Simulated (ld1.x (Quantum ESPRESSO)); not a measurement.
## Pseudopotential generation for technetium: ultrasoft, PBE, scalar-relativistic.

| Property | Result |
| --- | --- |
| Element | Tc |
| Generator | ld1.x (Quantum ESPRESSO) 7.5 |
| Type | ultrasoft |
| Functional | PBE |
| Relativity | scalar-relativistic |
| Frozen core | [Kr] |
| Valence charge | 7 |
| Reference configuration | 4d5 5s2 5p0 |
| Partial waves | 5s (bound): rcut 2.05, rcutus 2.30 bohr; 5s channel at 1.4 Ry: rcut 2.05, rcutus 2.30 bohr; 5p (bound, empty): rcut 3.45, rcutus 3.80 bohr; 5p channel at 0.25 Ry: rcut 3.45, rcutus 3.80 bohr; 4d (bound): rcut 1.20, rcutus 1.35 bohr; 4d channel at 4.75 Ry: rcut 1.20, rcutus 1.35 bohr; 4f channel at 0.35 Ry: rcut 2.25, rcutus 2.90 bohr; 4f channel at 0.8 Ry: rcut 2.25, rcutus 2.90 bohr |
| Local potential | all-electron potential smoothed inside 1.60 bohr (lloc = -1) |
| Core correction | none |
| Augmentation charge | PSQ, inside the norm-conserving radii |

All-electron outer shells of the reference configuration (PBE, scalar-relativistic, ld1.x):

```
shell  level (eV)  outermost node (bohr)  outermost maximum (bohr)
   4s      -73.38                   0.50                      0.95
   4p      -45.34                   0.51                      1.03
   4d       -6.66                   0.50                      1.27
   5s       -5.04                   1.28                      2.72
   5p       -1.40                   1.45                      3.67
```

Task: Does this generation succeed?

Result: No. ld1.x (Quantum ESPRESSO) 7.5 stopped with "run_pseudo: Errors in PS-KS equation": the pseudo-atom solver did not find the valence states with the expected number of nodes, which is the usual sign of a ghost state. Before that it printed "Warning: n=1, l=0 expected 0 nodes, found 1".

Run time: the calculation behind this lasted 1.8 s of wall time on one thread (processor not recorded).
